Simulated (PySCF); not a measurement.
B(H)3(AsH3) (AsBH6), SMILES B.[AsH3] (of its parts, which are bonded in the computed structure), neutral, multiplicity 1. Geometry: PBE0-D3(BJ)/def2-TZVP.

TDA-B3LYP/def2-SVPD (PySCF 2.14.0) puts the lowest singlet excitations at 7.09, 7.09, 7.24, 7.47, 7.51, 7.51 eV.

What are the lowest excitation roots from ADC(2)/aug-cc-pVDZ (PySCF)? (The exact figures need the calculation; the answer reports its results.)

7.58, 7.92, 7.92, 8.18, 8.18, 8.32 eV. S1 differs by 0.49 eV (second minus first; roots are paired by order, and the bases may differ).
